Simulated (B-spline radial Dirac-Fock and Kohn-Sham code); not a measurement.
# X-ray scattering factor of Fr⁸⁰⁺

System: the Fr⁸⁰⁺ ion, [He] 2s2 2p3.

Input file task.json (cfg lists n, l and occupation; rrms is the nuclear radius in fm):

```json
{"items": [{
  "Z": 87,
  "q": 80,
  "cfg": [[1, 0, 2], [2, 0, 2], [2, 1, 3]],
  "A": 223,
  "rrms": 5.6951,
  "do": ["scatter"],
  "s": [0.0, 0.05, 0.1, 0.15, 0.2, 0.25, 0.3, 0.35, 0.4, 0.45, 0.5, 0.6, 0.7, 0.8, 0.9, 1.0, 1.1, 1.2, 1.4, 1.6, 1.8, 2.0, 2.5, 3.0, 3.5, 4.0, 5.0, 6.0],
  "pz": [0, 0.1, 0.2, 0.3, 0.4, 0.5, 0.6, 0.8, 1.0, 1.2, 1.4, 1.6, 1.8, 2.0, 2.5, 3.0, 4.0, 5.0, 7.0, 10.0, 15.0, 20.0, 30.0, 40.0, 60.0, 100.0],
  "hv_scatter": [1000, 5000, 8047.8, 17479.3, 20000, 30000, 200000, 1000000]
}]}
```

Run with: `python xray_run.py task.json out`

Method: Dirac-Fock orbitals of the configuration average with a finite nucleus. Computed with an atomic code on a B-spline grid. f₀ is the Fourier transform of the spherical electron density, S the Waller-Hartree incoherent function, and s = sin θ/λ. The electron scattering factor follows from the Mott-Bethe formula f_e = 0.023934 Å⁻¹·(Z − f₀)/s².

```
s (Å⁻¹)     f₀      S  f_e (Å)
      0  7.000  0.000        –
   0.05  7.000  0.001  765.892
    0.1  6.999  0.002  191.476
   0.15  6.997  0.005   85.102
    0.2  6.994  0.008   47.872
   0.25  6.991  0.013   30.639
    0.3  6.987  0.018   21.278
   0.35  6.982  0.025   15.634
    0.4  6.976  0.032   11.971
   0.45  6.970  0.041    9.459
    0.5  6.963  0.050    7.662
    0.6  6.947  0.073    5.322
    0.7  6.928  0.098    3.911
    0.8  6.906  0.128    2.995
    0.9  6.881  0.162    2.367
      1  6.854  0.199    1.918
    1.1  6.824  0.239    1.586
    1.2  6.791  0.283    1.333
    1.4  6.718  0.381    0.980
    1.6  6.635  0.491    0.751
    1.8  6.542  0.612    0.594
      2  6.441  0.744    0.482
    2.5  6.157  1.108    0.310
      3  5.834  1.508    0.216
    3.5  5.486  1.925    0.159
      4  5.124  2.341    0.122
      5  4.400  3.123    0.079
      6  3.729  3.786    0.055
```

f₀ starts at the number of electrons, 7. The sum of ⟨r²⟩ over the electrons is 0.02016 bohr². For an ion f_e diverges as s goes to zero, because of the net charge.
